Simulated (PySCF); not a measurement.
Run record for `[H]/N=C(/C)CC(Cl)Cl`: PBE0/STO-3G, full TDDFT, 3 singlets.

Method: TDDFT PBE0/STO-3G, vertical, gas phase, core orbitals frozen in the response (PySCF 2.14.0, density-fitted response routines). Geometry: GFN2-xTB. A driver script takes a list of jobs; this job's settings line and coordinates (Å) are shown.

Command:
```bash
OMP_NUM_THREADS=1 python probes_run.py task.json out
```

Input:
```
{"job": {"kind": "uv", "xc": "PBE0", "basis": "STO-3G", "nstates": 3, "ntriplets": 5, "tda": false}, "charge": 0, "multiplicity": 1}
C     -1.880990     0.111890    -0.068156
C     -0.592431    -0.635029    -0.117077
N     -0.506342    -1.671010    -0.819024
C      0.549382    -0.050259     0.710677
C      1.573067     0.601021    -0.202008
Cl     0.891055     2.039837    -0.995532
Cl     3.025085     1.084676     0.719840
H     -1.719745     1.141069    -0.382943
H     -2.261342     0.125694     0.952077
H     -2.607870    -0.362291    -0.719949
H      0.394906    -2.143756    -0.812122
H      1.048275    -0.855370     1.257280
H      0.177864     0.683689     1.425728
H      1.908407    -0.070633    -0.995848
```

Question: Predict the output.

Answer: 
```
coarse grid: 13000 points
cycle   1  E = -1118.5588727890  dE =  3.995e-01  |g| = 6.028e-01  |ddm| = 4.814e+00
cycle   2  E = -1118.4017859301  dE =  1.571e-01  |g| = 9.831e-01  |ddm| = 2.074e+00
cycle   3  E = -1118.6888077633  dE = -2.870e-01  |g| = 8.783e-02  |ddm| = 1.250e+00
cycle   4  E = -1118.6907844915  dE = -1.977e-03  |g| = 4.310e-02  |ddm| = 1.606e-01
cycle   5  E = -1118.6913012229  dE = -5.167e-04  |g| = 6.310e-03  |ddm| = 5.276e-02
cycle   6  E = -1118.6913137403  dE = -1.252e-05  |g| = 1.475e-03  |ddm| = 1.020e-02
cycle   7  E = -1118.6913143740  dE = -6.337e-07  |g| = 2.692e-04  |ddm| = 1.959e-03
final grid: 116920 points
cycle   8  E = -1118.6391196856  dE = -7.194e-06  |g| = 4.059e-03  |ddm| = 1.441e-02
cycle   9  E = -1118.6391195014  dE =  1.842e-07  |g| = 4.211e-03  |ddm| = 1.162e-02
cycle  10  E = -1118.6391251708  dE = -5.669e-06  |g| = 5.327e-04  |ddm| = 6.126e-03
cycle  11  E = -1118.6391252563  dE = -8.549e-08  |g| = 1.176e-04  |ddm| = 7.517e-04
cycle  12  E = -1118.6391252601  dE = -3.785e-09  |g| = 2.672e-05  |ddm| = 1.625e-04
cycle  13  E = -1118.6391252603  dE = -2.055e-10  |g| = 9.255e-06  |ddm| = 4.574e-05
converged SCF energy = -1118.6391252603

Static polarisability (au): isotropic 33.017, principal 22.743 36.010 40.297

Singlet excitations
state   eV       nm        f      main configurations
  1   5.5315    224.1   0.00495   H->L 0.92
  2   7.3423    168.9   0.00681   H->L+1 0.93
  3   7.9545    155.9   0.02651   H->L+2 0.96

Triplet excitations (Tamm-Dancoff, eV): 4.1920 5.4978 7.2052 7.4200 7.5611
```

The SCF starts on a coarse grid where the log names one; the energy can jump when the final grid takes over, and dE then counts from the start density on the new grid. H and L stand for HOMO and LUMO; the number after each pair is its weight.

Question: Which computed singlet has the largest oscillator strength, and what do all of them sum to?

Answer: State 3 at 7.95 eV (156 nm), f = 0.027; the 3 states sum to 0.038.

Question: How does the lowest singlet excitation compare with the HOMO–LUMO gap?

Answer: HOMO -5.20 eV and LUMO 2.35 eV give a gap of 7.55 eV; S1 at 5.53 eV lies 2.02 eV below it.

In short: SCF converged in 13 cycles with 50 basis and 759 fitting functions; HOMO -5.20 eV, LUMO 2.35 eV; lowest singlet 5.53 eV; lowest triplet 4.19 eV (Tamm–Dancoff); mean polarisability 33.0 au.

On one thread of an Arm Neoverse N1 (shared host), this took 7.1 s wall and 0.38 GiB of memory at its peak.

Conformer computed: `[H]/[N:3]=[C:2](/[CH3:1])[CH2:4][CH:5]([Cl:6])[Cl:7]`: C1–C2–C4–C5 -106°, C2–C4–C5–Cl6 67°.

One conformer stands for the species.
